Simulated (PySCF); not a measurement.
A species of formula C3H12N2SSi3 has this rotational fingerprint, computed with PBE0/pcSseg-1 in PySCF (dipole) on a GFN2-xTB geometry, gas phase:

* Rotational constants: A = 1619, B = 404.1, C = 345.6 MHz
* Dipole components: |μa| = 0.32 D, |μb| = 1.50 D, |μc| = 0.18 D
* Inertial defect: -100.50 u·Å²
* κ: -0.91

Problem. Which structure is it? (One computed conformer of each.)
A. `[CH3:1][S:2][Si@@H:3]([NH2:4])[CH2:5][SiH2:6][SiH2:7][C:8]#[N:9]` with C1–S2–Si3–N4 175°, S2–Si3–N4–H 72° and -60°, S2–Si3–C5–Si6 175°, Si3–C5–Si6–Si7 60°, C5–Si6–Si7–C8 34°
B. `[CH3:1][CH2:2][S:3][Si@H:4]([NH2:5])[SiH2:6][SiH2:7][C:8]#[N:9]` with C1–C2–S3–Si4 -82°, C2–S3–Si4–N5 -52°, S3–Si4–N5–H 176° and -46°, S3–Si4–Si6–Si7 162°, Si4–Si6–Si7–C8 -9°

Solution. B. It is CCS[Si@H](N)[SiH2][SiH2]C#N, a near-prolate asymmetric top, point group C1. The candidates at the same level (rigid rotor, commonest isotopes):

| SMILES | A (MHz) | B (MHz) | C (MHz) | μa (D) | μb (D) | μc (D) | Δ (u·Å²) | point group | rotor |
| --- | --- | --- | --- | --- | --- | --- | --- | --- | --- |
| CCS[Si@H](N)[SiH2][SiH2]C#N | 1619 | 404.1 | 345.6 | 0.32 | 1.50 | 0.18 | -100.50 | C1 | near-prolate asymmetric top |
| CS[Si@@H](N)C[SiH2][SiH2]C#N | 1420 | 436.4 | 375.3 | 0.63 | 3.51 | 1.52 | -167.23 | C1 | asymmetric top |

`CS[Si@@H](N)C[SiH2][SiH2]C#N` has A 12 % too low. No structure here is proved a minimum.

Timing: of two timed runs behind this (PBE0/pcSseg-1 NMR shielding; inputs of 21 atoms), the shorter took 96 s of wall time and the longer 2.3 min, on one thread of Arm Neoverse V1 or Intel Xeon at 2.5 GHz. The hosts were shared, so the times are rough.
